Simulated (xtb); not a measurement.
CH, charge +1, singlet, at a GFN2-xTB geometry (a state made from the parent by changing its charge), atoms displaced at random by about 0.06 Å a coordinate; GFN2-xTB (xtb 6.7.1).

xtb was given this input:
```
$ xtb mol.xyz --gfn 2 --chrg 1 --uhf 0 --opt --json

# file mol.xyz
2

C     -0.08016819    -0.01365813    -0.18402678
H     -0.04329115    -0.01863574     1.01795400
```

Output, abridged:

```
   ID    Z sym.   atoms
    1    6 C      1
    2    1 H      2

           -------------------------------------------------
          |                Calculation Setup                |
           -------------------------------------------------

           -------------------------------------------------
          |                 G F N 2 - x T B                 |
           -------------------------------------------------

          ...................................................
          :                      SETUP                      :
          :.................................................:
          :  # basis functions                   5          :
          :  # atomic orbitals                   5          :
          :  # shells                            3          :
          :  # electrons                         4          :
          :  max. iterations                   250          :
          :  Hamiltonian                  GFN2-xTB          :
          :  restarted?                      false          :
          :  GBSA solvation                  false          :
          :  PC potential                    false          :
          :  electronic temp.          300.0000000     K    :
          :  accuracy                    1.0000000          :
          :  -> integral cutoff          0.2500000E+02      :
          :  -> integral neglect         0.1000000E-07      :
          :  -> SCF convergence          0.1000000E-05 Eh   :
          :  -> wf. convergence          0.1000000E-03 e    :
          :  Broyden damping             0.4000000          :
          :  net charge                          1          :
          :  unpaired electrons                  0          :
          ...................................................

 iter      E             dE          RMSdq      gap      omega  full diag
   1     -1.6869474 -0.168695E+01  0.195E+01    1.14       0.0  T
   2     -1.6998709 -0.129234E-01  0.118E+01    0.68       1.0  T
   3     -1.7021101 -0.223919E-02  0.147E+00    0.33       1.0  T
   4     -1.7041875 -0.207741E-02  0.397E-01    0.52       1.0  T
   5     -1.7041818  0.564653E-05  0.301E-01    0.48       1.0  T
   6     -1.7042251 -0.432813E-04  0.463E-02    0.52       1.5  T
   7     -1.7042267 -0.158633E-05  0.489E-03    0.51      14.5  T
   8     -1.7042267 -0.384862E-08  0.280E-03    0.51      25.3  T
   9     -1.7042267 -0.427939E-09  0.305E-05    0.51    2315.2  T
[...]
         :: total energy              -1.697294230001 Eh    ::
 * total energy  :    -1.6972942 Eh     change       -0.2420286E-13 Eh
   *** GEOMETRY OPTIMIZATION CONVERGED AFTER 1 ITERATIONS ***
         :: total energy              -1.697294230001 Eh    ::
[...]

         #    Occupation            Energy/Eh            Energy/eV
      -------------------------------------------------------------
         1        2.0000           -1.0975576             -29.8661
         2        1.9999           -0.9943180             -27.0568 (HOMO)
         3        0.0001           -0.9755047             -26.5448 (LUMO)
         4        0.0001           -0.9755047             -26.5448
         5                         -0.4237804             -11.5317
      -------------------------------------------------------------
                  HL-Gap            0.0188133 Eh            0.5119 eV
             Fermi-level           -0.9852406 Eh          -26.8098 eV

     #   Z          covCN         q      C6AA      α(0)
     1   6 C        0.886     0.452    24.480     8.270
     2   1 H        0.886     0.548     0.283     0.833

 Mol. C6AA /au·bohr⁶  :         30.023093
 Mol. C8AA /au·bohr⁸  :        809.776705
 Mol. α(0) /au        :          9.102299

Wiberg/Mayer (AO) data.
largest (>0.10) Wiberg bond orders for each atom

 ---------------------------------------------------------------------------
     #   Z sym  total        # sym  WBO       # sym  WBO       # sym  WBO
 ---------------------------------------------------------------------------
     1   6 C    0.700 --     2 H    0.700
     2   1 H    0.700 --     1 C    0.700
 ---------------------------------------------------------------------------

Topologies differ in total number of bonds
Writing topology from bond orders to xtbtopo.mol

molecular dipole:
                 x           y           z       tot (Debye)
 q only:       -0.113      -0.031       0.896
   full:       -0.106      -0.032       1.127       2.878
molecular quadrupole (traceless):
                xx          xy          yy          xz          yz          zz
 q only:       -1.027       0.005      -1.047      -0.094      -0.050       2.074
  q+dip:       -1.332       0.005      -1.349      -0.114      -0.063       2.681
   full:       -0.333       0.005      -0.347      -0.206      -0.050       0.680

optimized geometry written to: xtbopt.xyz

           -------------------------------------------------
          | TOTAL ENERGY               -1.697294230001 Eh   |
          | GRADIENT NORM               0.000952486384 Eh/α |
          | HOMO-LUMO GAP               0.511936844852 eV   |
           -------------------------------------------------

normal termination of xtb
```
